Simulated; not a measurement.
The numbers below are computed, except where a source is named.
Ionisation ladder of xenon, from Xe to Xe21+. Each ion is in the ground configuration listed by NIST, and IE = E(next ion) - E(this ion). Level of theory: non-relativistic Kohn-Sham, LDA (Slater exchange, Perdew-Wang correlation), spin-unpolarised, spherical densities, point nucleus; relativity is left out, which matters for an element this heavy (a radial shooting solver on a logarithmic mesh with Libxc functionals).

species,configuration,E (hartree),"IE, Delta-SCF (eV)",-e(HOMO) (eV),HOMO,"IE, NIST (eV)",kind,error (eV)
Xe,[Xe],-7228.83416,12.715,8.430,5p,12.130,exp.,+0.585
Xe+,[Kr] 4d10 5s2 5p5,-7228.36689,21.885,17.160,5p,20.975,semi-emp.,+0.910
Xe2+,[Kr] 4d10 5s2 5p4,-7227.56263,31.814,26.735,5p,31.05,semi-emp.,+0.764
Xe3+,[Kr] 4d10 5s2 5p3,-7226.39349,42.374,36.997,5p,42.2,exp.,+0.174
Xe4+,[Kr] 4d10 5s2 5p2,-7224.83628,53.466,47.839,5p,54.1,semi-emp.,-0.634
Xe5+,[Kr] 4d10 5s2 5p1,-7222.87144,64.994,59.166,5p,66.70,exp.,-1.709
Xe6+,[Kr] 4d10 5s2,-7220.48295,90.286,83.761,5s,91.6,semi-emp.,-1.314
Xe7+,[Kr] 4d10 5s1,-7217.16500,103.37,96.838,5s,105.98,exp.,-2.6
Xe8+,[Kr] 4d10,-7213.36628,181.69,169.32,4d,179.8,exp.,+1.8
Xe9+,[Kr] 4d9,-7206.68931,206.97,194.20,4d,202,theory,+5.0
Xe10+,[Kr] 4d8,-7199.08317,233.05,219.88,4d,229.0,semi-emp.,+4.0
Xe11+,[Kr] 4d7,-7190.51856,259.90,246.35,4d,255,theory,+4.9
Xe12+,[Kr] 4d6,-7180.96737,287.49,273.57,4d,281,theory,+6.5
Xe13+,[Kr] 4d5,-7170.40244,315.79,301.52,4d,314,theory,+1.8
Xe14+,[Kr] 4d4,-7158.79750,344.78,330.17,4d,343,theory,+1.8
Xe15+,[Kr] 4d3,-7146.12702,374.45,359.51,4d,374,theory,+0.5
Xe16+,[Kr] 4d2,-7132.36618,404.78,389.51,4d,404,theory,+0.8
Xe17+,[Kr] 4d1,-7117.49084,435.75,420.16,4d,434,theory,+1.7
Xe18+,[Kr],-7101.47750,550.23,533.98,4p,549,theory,+1.2
Xe19+,[Ar] 3d10 4s2 4p5,-7081.25696,583.00,566.54,4p,582,theory,+1.0
Xe20+,[Ar] 3d10 4s2 4p4,-7059.83220,616.16,599.52,4p,616,theory,+0.2
Xe21+,[Ar] 3d10 4s2 4p3,-7037.18865,649.68,632.87,4p,650,theory,-0.3

Reference values: NIST Atomic Spectra Database (exp. = measured, semi-emp. = semi-empirical, theory = theoretical value adopted there). Errors are taken from the NIST values before rounding. The ionisation energy per charge of the ion left behind rises most, in proportion, at Xe8+ ([Kr] 4d10), from 12.921 to 20.188 eV. Against the entries that are not theoretical the mean signed error is +0.7 % and the largest +4.8 %. Relativity is left out here, which matters for elements this heavy. Spin polarisation and multiplet splitting are left out, so open shells lie too high by an amount that depends on their filling.

Beside tabulated values, note that spin-unpolarised runs miss the spin-polarisation part of the exchange energy of open shells.

Time and hardware: 23 timed runs behind this took 0.07 to 3.3 s of wall time each (median 0.09 s), on one thread (processor not recorded).
